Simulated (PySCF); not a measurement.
# Polarisability and C₆ of No⁶⁷⁺ (nobelium, charge +67)

[Ar] 3d10 4s2 4p5, 2P determinant. All numbers are calculated (PySCF 2.14, no relativity, point nucleus, in an uncontracted even-tempered set (17 s from 11 bohr⁻², ratio 2.5; 11 p from 15 bohr⁻², ratio 2.5; 7 d from 26 bohr⁻², ratio 2.5; 4 f from 72 bohr⁻², ratio 2.7; 4 g from 110 bohr⁻², ratio 2.7)). Coupled (time-dependent) response in atomic units; α is the mean over directions.

| method | mean α (bohr³) | α xx, yy, zz | C₆ (like pair) | S(−4) |
| --- | --- | --- | --- | --- |
| UHF | 0.01253 | 0.01659, 0.01049, 0.01049 | 0.001443 | 0.0001423 |
| PBE0 | 0.01252 | 0.01649, 0.01054, 0.01054 | 0.001433 | 0.0001503 |

S(−4) is the Cauchy moment in α(ω) = α(0) + S(−4) ω² + …

Spin-orbit coupling is absent.

α(iu) at UHF:

| u (hartree) | α(iu) (bohr³) |
| --- | --- |
| 0 | 0.01253 |
| 1.00 | 0.01239 |
| 2.00 | 0.01200 |
| 4.00 | 0.01079 |
| 6.00 | 0.009397 |
| 8.00 | 0.008070 |
| 10.0 | 0.006900 |
| 15.0 | 0.004749 |
| 20.0 | 0.003454 |
| 30.0 | 0.002167 |
| 50.0 | 0.001298 |

A single London oscillator, α(iu) = α/(1 + u²/ω²), gives C₆ = (3/4) ω α². Matching the computed C₆ needs ω = 4 × 0.001443 / (3 × 0.01253²) = 12.3 hartree.

For an ion, C₆ is the dispersion term alone; charge-induced terms of lower order in 1/R come first.

The components differ because the open shell of this determinant is not spherical; for a pure term their mean is the scalar polarisability.

A non-relativistic calculation at this Z misses sizeable relativistic shifts. Spin-orbit coupling, absent here, splits the open shell strongly.
